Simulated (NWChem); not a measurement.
|  | SMILES | formula | geometry optimised at |
|---|---|---|---|
| A | FB1CC=C1F | C3H3BF2 | PBE0/def2-SVP |
| B | C(/C=C\F)#C | C4H3F | PBE-D3(BJ)/def2-SVP |
| C | [BeH][Cl] | BeHCl | PBE-D3(BJ)/def2-SVP |
| D | [Cl][Ge][OH] | GeHOCl, singlet | PBE0/def2-SVP |

Rank by dipole moment, lowest first, as NWChem gives it at BLYP/def2-SVP. Flexible species stand in one conformer each, which need not be the lowest.

C (0.17 D), B (1.15 D), A (1.46 D), D (2.91 D)
